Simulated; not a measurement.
Reactions of C₄H₆S, SMILES `C=C(C)C=S`.

Program: an electronic-structure code. Geometries: PBE0-D4/def2-TZVP. ΔE: electronic, gas phase. CCSD(T)/CBS is the MP2 limit (def2-TZVPP, def2-QZVPP) plus CCSD(T) − MP2 in def2-TZVPP, frozen cores. This one scheme is used for every species, atoms too. No spin–orbit coupling; open shells (•) take unrestricted orbitals. Spin–orbit coupling would lower the free atoms: a little for C, S. Elements past krypton have def2 core potentials. Bonds to I are less sure, by a few kJ/mol each and by 10 to 20 or more in all where they break to atoms, as the def2 sets lack core-valence functions. One conformer a species, not always the lowest.

```
                                     reaction  HF/CBS(def2) (eV)  CCSD(T)/CBS(def2) (eV)
               `C=C(C)C=S` → 4 C• + 6 H• + S•              34.23                   46.59
                       `C=C(C)C=S` → `C#CCCS`               0.76                    0.85
                     `C=C(C)C=S` → `CC1C=CS1`               0.44                    0.27
            `C=C(C)C=S` + H₂ → `C=CC=S` + CH₄              -0.80                   -0.53
          `C=C(C)C=S` + H₂O → `OC=S` + `C=CC`               0.21                    0.46
         `C=C(C)C=S` + HI → `C=C(C)I` + `C=S`               0.60                    0.52
                    `C=C(C)C=S` → `C=CC(C)=S`               0.05                    0.06
    `C=C(C)C=S` + `CBCO` → `CBCOC` + `C=CC=S`               0.35                    0.54
`C=C(C)C=S` + `O=CO` → `C=C(C)C(=O)O` + `C=S`               0.13                    0.18
                     `C=C(C)C=S` → `C=C1CCS1`               0.24                    0.17
```

Largest T1 diagnostic: 0.018, for `OC=S`.

Wall-clock times of runs on species here (2 to 14 atoms): PBE0-D4/def2-TZVPP single point (18 runs), 0.05 to 4.6 s each; PBE0-D4/def2-TZVP relaxation (18 runs), 0.15 to 55 s each; MP2/def2-QZVPP single point (11 runs), 7.5 to 39 s each; CCSD(T)/def2-TZVPP single point (18 runs), 0.1 s to 3.4 min each. They ran on 2 to 4 threads of various AMD EPYC, Arm Neoverse and Intel Xeon processors (where recorded). Some hosts were shared, so the times are rough. The program was a development build.
